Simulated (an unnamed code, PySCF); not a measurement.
This unnamed-code input computes a CCSD(T)/cc-pVDZ energy:

Unnamed-code input:
```yaml
crystal:
  periodic: [false, false, false]
  atoms:
    - {symbol: C, position_ang: [-1.83513394, -0.27266269, -0.07148637]}
    - {symbol: C, position_ang: [-0.50767398, -0.24131229, -0.09446423]}
    - {symbol: C, position_ang: [0.77801518, -0.41262500, -0.20752340]}
    - {symbol: F, position_ang: [1.58085921, 0.68112272, 0.26249959]}
    - {symbol: H, position_ang: [-2.44293939, 0.09261690, -0.90007429]}
    - {symbol: H, position_ang: [-2.39603706, -0.66312145, 0.77842201]}
basis:
  gaussian:
    orbitals: cc-pVDZ
total_charge: -1
magnetization: {spin_polarized: false}
correlation: {method: ccsd_t, electrons: outside_noble_gas}
```

**Question.** Write an input for the same energy in PySCF and say what it gives.

**Answer.** 
```python
from pyscf import gto, scf, mp, cc as ccmod

mol = gto.M(
    atom='''
    C    -1.83513394   -0.27266269   -0.07148637
    C    -0.50767398   -0.24131229   -0.09446423
    C     0.77801518   -0.41262500   -0.20752340
    F     1.58085921    0.68112272    0.26249959
    H    -2.44293939    0.09261690   -0.90007429
    H    -2.39603706   -0.66312145    0.77842201
    ''',
    basis='cc-pvdz',
    charge=-1,
    spin=0,
    verbose=4,
)

mf = scf.RHF(mol)
mf.conv_tol = 1e-10
mf.max_cycle = 100
mf.kernel()
mp2 = mp.MP2(mf, frozen=4).run()
cc = ccmod.CCSD(mf, frozen=4)
cc.max_cycle = 100
cc.kernel()
et = cc.ccsd_t()
print(f'E(CCSD(T)) = {cc.e_tot + et:.9f}')
```
It gives -214.69948 Eh, and the unnamed code -214.69948 Eh, a difference of 0.00 mEh.

It need not be the lowest isomer of its formula. Whether it binds its extra electron was not tested at this geometry.
